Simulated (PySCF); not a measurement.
Input for PySCF:
```python
from pyscf import gto, scf, dft

mol = gto.M(
    atom='''
C     0.00184574    0.00147866    0.33702587
H     0.00789083    0.00632154    1.44084271
F     0.02727377    1.24268325   -0.13386700
F     1.06198689   -0.64643979   -0.13124532
F    -1.09136790   -0.59793163   -0.11966522
''',
    basis='6-311g**',
    verbose=4,
)

mf = dft.RKS(mol)
mf.xc = 'bp86'
mf.kernel()
```

### Question
What does this run give for the total energy, Mulliken (on the basis functions themselves) charges in atom order?

### Answer

```yaml
total_energy: -338.3332 Eh
Mulliken (on the basis functions themselves) charges in atom order: C1 0.41, H2 0.09, F3 -0.16, F4 -0.16, F5 -0.16
```
